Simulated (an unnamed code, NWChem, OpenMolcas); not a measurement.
CH2BCl2F (SMILES FB(Cl)CCl): methods side by side

CH2BCl2F: 7 atoms, total charge 0, spin state singlet. SMILES: `FB(Cl)CCl`. Geometry: relaxed at PBE0-D4/def2-TZVP. This is one conformer, not always the lowest.

```xyz
7

F     1.4494   -0.7682    1.0187
B     0.3549   -0.7469    0.2901
Cl   -0.2485   -2.2637   -0.3335
C    -0.3567    0.6161   -0.0212
Cl    0.4847    1.2038   -1.4934
H    -0.2096    1.3643    0.7569
H    -1.4130    0.5266   -0.2633
```

Each level gives the energy change with the C4–H7 bond stretched from 1.087 to 1.414 Å (eV). The values are calculated.

```
                                              level                    kind     program  value (eV)  less CCSD(T)/6-31G*  CPU time (all runs)
       HF/6-31G* (spherical functions) (restricted)            Hartree–Fock      NWChem        1.21                +0.23                    –
    SVWN5/6-31G* (spherical functions) (restricted)                     LDA     unnamed        0.90                -0.08                8.2 s
   M06-2X/6-31G* (spherical functions) (restricted)         hybrid meta-GGA      NWChem        1.05                +0.07                    –
    BHLYP/6-31G* (spherical functions) (restricted)           global hybrid     unnamed        1.13                +0.15                 19 s
CAM-B3LYP/6-31G* (spherical functions) (restricted)  range-separated hybrid     unnamed        1.04                +0.06                 19 s
  BCCD(T)/6-31G* (spherical functions) (restricted)   coupled cluster or CI     unnamed        0.98                 0.00                 50 s
  CCSD(T)/6-31G* (spherical functions) (restricted)   coupled cluster or CI  OpenMolcas        0.98                 0.00                    –
     CCSD/6-31G* (spherical functions) (restricted)   coupled cluster or CI     unnamed        1.01                +0.03                 29 s
```

Differences are taken from CCSD(T)/6-31G* (spherical functions) (restricted) for orientation; it has basis-set and higher-order errors of its own. The first shape isn't each level's own minimum. The values span 0.90 to 1.21 eV. CPU times are rough (shared hosts, several kinds of processor).

Wall times with 7 atoms in the input: unnamed code (10 runs), 4.2 to 26 s each. They ran on one thread of various Arm Neoverse and Intel Xeon processors. Each time covers all that its run computed. The machines were shared, so the times are rough. The unnamed code was a development build.
